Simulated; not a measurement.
Values are calculated unless marked as measured or tabulated.
Problem. Excited configurations of U I: one electron is placed in a higher orbital outside [Rn] 5f3 7s2. The ground configuration is [Rn] 5f3 6d1 7s2. Level of theory: Dirac Kohn-Sham, PBE, spin-unpolarised, spherical densities, point nucleus; open shells fill j = l - 1/2 first (a radial shooting solver on a logarithmic mesh with Libxc functionals). Excitation = E - E(ground); binding = E(ion) - E, where the ion is the core of charge +1; n* = 1/sqrt(2 binding) in atomic units, and the quantum defect is n - n*.

outer orbital  excitation (eV)  binding (eV)     n*  quantum defect  eigenvalue (eV)  <r> (bohr)
6f5/2                    4.721         0.938  3.809           2.191           -0.423       16.50
7p1/2                    1.308         4.351  1.768           5.232           -2.296       5.032
7f5/2                    4.993         0.666  4.519           2.481           -0.366       27.62

Estimate the row for 7d3/2.

Solution. excitation (eV) 4.131; binding (eV) 1.528; n* 2.984; quantum defect 4.016; eigenvalue (eV) -0.723; <r> (bohr) 11.19. The Delta-SCF ionisation energy is 5.659 eV (NIST Atomic Spectra Database: 6.194 eV, measured). Self-interaction in the functional shifts the binding energies and quantum defects, so they are the method's values and not measured ones. Spin polarisation and multiplet splitting are left out, so open shells lie too high by an amount that depends on their filling.

Beside tabulated values, note that spin-unpolarised runs miss the spin-polarisation part of the exchange energy of open shells.

Run times: 6 timed runs behind this took 0.24 to 0.33 s of wall time each (median 0.24 s), on one thread (processor not recorded).
